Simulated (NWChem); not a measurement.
```tsv
	SMILES	formula	geometry optimised at
A	FC(F)([C]=C)F	C3H2F3, doublet	PBE0/def2-SVP, spin-unrestricted
B	F[S](F)F	SF3, doublet	PBE0/def2-SVP, spin-unrestricted
C	N[C]=S	CH2NS, doublet	PBE0/def2-SVP, spin-unrestricted
D	[Si](O)(O)([O])O	SiH3O4, doublet	B3LYP/6-31G* (spherical d), spin-unrestricted
```

Question: Rank by dipole moment, lowest first, as NWChem gives it at PBE0/6-31G*. Flexible species stand in one conformer each, which need not be the lowest.

Answer: B (0.80 D), D (1.67 D), A (2.01 D), C (4.10 D)
